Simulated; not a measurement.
Cost and result for the atomization energy of `B[SiH2][SiH](C)N` (15 atoms, 14 bonds).

Z-matrix (Å, degrees):
```
Si
Si 1 2.383
B 1 1.978 2 102.5
H 1 1.492 2 108.5 3 121.7
H 1 1.492 2 106.9 3 -121.1
N 2 1.727 1 114.3 3 69.1
C 2 1.868 1 109.6 3 -54.3
H 2 1.491 1 106.5 3 -174.5
H 3 1.198 1 121.0 2 -82.5
H 3 1.197 1 121.2 2 89.4
H 6 1.008 2 118.4 1 76.2
H 6 1.008 2 119.6 1 -62.8
H 7 1.093 2 111.0 1 66.4
H 7 1.093 2 110.5 1 -173.5
H 7 1.093 2 110.8 1 -53.1
```

Total charge 0; spin multiplicity 1. All single points use the PBE0-D4/def2-TZVP geometry. It is one conformer, not always the lowest. Program: an electronic-structure code. All runs use 4 threads of an AMD EPYC 9R45 on a shared host. Times are those of one run each, without the atoms' runs, and a repeat can differ threefold. Electronic energies, without spin–orbit coupling; frozen cores. CCSD(T)/CBS adds CCSD(T) − MP2 in def2-TZVPP to the MP2 limit, and its time is that of the two runs behind it. T1 = 0.014. B3LYP takes the VWN-RPA correlation (the form of Gaussian; ORCA's B3LYP/G).

CCSD(T)/CBS is a level of theory with its own doubt, some kJ/mol a heavy atom from the limit and from the frozen cores, so smaller differences don't rank the functionals.

```tsv
level	functions	wall time	atomization (kcal/mol)	difference from CCSD(T)/CBS	per bond
PBE-D4/def2-TZVPP (with forces)	317	1.4 s	1207.4	8.7	0.6
PBE0-D4/def2-TZVPP	317	1.6 s	1197.7	-1.0	-0.1
r2SCAN-D4/def2-TZVPP (with forces)	317	2.2 s	1202.2	3.5	0.2
B3LYP-D4/def2-TZVPP (with forces)	317	2.6 s	1204.6	5.9	0.4
B2PLYP/def2-TZVPP	317	3 s	1186.2	-12.5	-0.9
ωB97X-V/def2-TZVPP	317	3.9 s	1207.5	8.8	0.6
ωB97M-V/def2-TZVPP (with forces)	317	5.5 s	1203.2	4.5	0.3
MP2/def2-QZVPP	611	13 s	1187.2	-11.5	-0.8
CCSD(T)/def2-TZVPP	317	4.3 min	1168.2	-30.5	-2.2
CCSD(T)/CBS(def2)	–	4.5 min	1198.7	0.0	0.0
```

The D4 term adds +12.7 kcal/mol with B3LYP and +6.8 kcal/mol with PBE0; it sums over pairs of atoms, weighted by their polarisabilities, and B3LYP, whose exchange is more repulsive, gets the larger term. In def2-TZVPP, CCSD(T) changes the Hartree–Fock value by +268.7 kcal/mol (the triples alone add +12.7 kcal/mol) and MP2 changes it by +269.5 kcal/mol; breaking electron pairs costs correlation energy, which Hartree–Fock lacks. From PBE to PBE0 (25 % exact exchange), in def2-TZVPP and without D4, the atomization energy moves by −8.6 kcal/mol: exact exchange takes away binding that semilocal exchange gives to molecules.
